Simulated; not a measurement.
`[NH2][Zn][AlH][Cl]` + CH₃OH → `C[O][AlH][Cl]` + `[NH2][ZnH]` at 600 K and 1 bar (cleavage of the Al–Zn bond).

Computed with an electronic-structure code on PBE0-D4/def2-TZVP structures; ΔE is electronic, products minus reactants. CCSD(T)/CBS adds triple-zeta CCSD(T) − MP2 to the extrapolated MP2 energy (def2 sets, frozen cores). This one scheme is used for every species. Scalar relativity is left out up to krypton. One conformer a species, not always the lowest.

```json
{"species": "`[NH2][Zn][AlH][Cl]`", "CCSD(T)/CBS energy (Eh)": "-2536.75835", "H − E (kJ/mol)": "144.1", "S (J/(mol·K))": "454.8"}
{"species": "CH₃OH", "CCSD(T)/CBS energy (Eh)": "-115.61712", "H − E (kJ/mol)": "163.6", "S (J/(mol·K))": "277.3"}
{"species": "`C[O][AlH][Cl]`", "CCSD(T)/CBS energy (Eh)": "-817.53357", "H − E (kJ/mol)": "183.2", "S (J/(mol·K))": "404.7"}
{"species": "`[NH2][ZnH]`", "CCSD(T)/CBS energy (Eh)": "-1834.88092", "H − E (kJ/mol)": "113.5", "S (J/(mol·K))": "307.4"}
```

H − E and S are ideal-gas, rigid-rotor, harmonic terms from PBE0-D4/def2-TZVP, for one conformer and one mirror image of each species. 1 Eh = 2625.50 kJ/mol, R = 8.31446 J/(mol·K).

Task: By hand: ΔE, ΔH, ΔS and ΔG.

Result: ΔE = (-817.53357) + (-1834.88092) − (-2536.75835) − (-115.61712) = -0.03902 Eh = -102.4 kJ/mol. Δ(H − E) = 183.2 + 113.5 − 144.1 − 163.6 = -11.0, so ΔH = -113.4 kJ/mol. ΔS = 404.7 + 307.4 − 454.8 − 277.3 = -20.0 J/(mol·K). ΔG = -113.4 − 600 × (-20.0)/1000 = -101.4 kJ/mol.

Task: By hand: the equilibrium constant, and the temperature at which ΔG would vanish if ΔH and ΔS stayed fixed.

Result: log₁₀ K = −ΔG/(RT ln 10) = 8.8. ΔG = 0 at ΔH/ΔS = 5670 K, far beyond where these terms or the molecules hold.

ΔH outweighs TΔS. A doubt of 5 kJ/mol in ΔE shifts log₁₀ K by 0.4 here. Other conformers and mirror images would add mixing entropy, several J/(mol·K) or more a flexible species. These are equilibria of isolated gas molecules and say nothing of rates. Largest T1 diagnostic: 0.016 (customary marks: 0.02 for closed shells, 0.045 for open ones).

Wall-clock times of runs on species here (5 to 8 atoms): PBE0-D4/def2-TZVP relaxation (4 runs), 6 s to 1.9 min each; PBE0-D4/def2-TZVP vibrational analysis (4 runs), 24 s to 2.1 min each. They ran on 2 threads of Arm Neoverse V2 (where recorded). Some hosts were shared, and the program was a development build.
